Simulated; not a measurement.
Values are calculated unless marked as measured or tabulated.
Cn I, 112 electrons, occupied as [Rn] 5f14 6d10 7s2 (a chosen configuration; the ground configuration is not known). Code: a radial shooting solver on a logarithmic mesh with Libxc functionals. Model: scalar-relativistic Kohn-Sham, LDA (Slater exchange, VWN5 correlation), spin-polarised, spherical densities, point nucleus; hard spherical wall at 6 bohr.

Unscreened Slater integrals over Kohn-Sham orbitals (hartree). They are taken over the spin-up orbitals. Empty in this configuration: 7p.

integral       value
F0(6d,6d)    0.51904
F2(6d,6d)    0.27104
F4(6d,6d)    0.17990
F0(6d,7s)    0.42385
G2(6d,7s)    0.15256
F0(6d,6p)    0.60639
F2(6d,6p)    0.29060
G1(6d,6p)    0.32197
G3(6d,6p)    0.20229
F0(6d,5f)    0.65905
F2(6d,5f)    0.18942
F4(6d,5f)   0.092961
G1(6d,5f)   0.061367
G3(6d,5f)   0.055839
G5(6d,5f)   0.045291
F0(6d,7p)    0.32844
F2(6d,7p)    0.11769
G1(6d,7p)   0.065049
G3(6d,7p)   0.048906
F0(7s,7s)    0.37658
F0(7s,6p)    0.45974
G1(7s,6p)   0.051860
F0(7s,5f)    0.48153
G3(7s,5f)   0.018885
F0(7s,7p)    0.31056
G1(7s,7p)    0.16379
F0(6p,6p)    0.77127
F2(6p,6p)    0.42218
F0(6p,5f)    0.90572
F2(6p,5f)    0.36549
G2(6p,5f)    0.17271
G4(6p,5f)    0.13862
F0(6p,7p)    0.34203
F2(6p,7p)   0.075649
G0(6p,7p)   0.011142
G2(6p,7p)   0.015355
F0(5f,5f)     1.2702
F2(5f,5f)    0.64832
F4(5f,5f)    0.43303
F6(5f,5f)    0.32219
F0(5f,7p)    0.35143
F2(5f,7p)   0.042761
G2(5f,7p)  0.0089865
G4(5f,7p)  0.0081529
F0(7p,7p)    0.27842
F2(7p,7p)    0.16088

Run time: the run behind this took 0.43 s on one thread (processor not recorded).
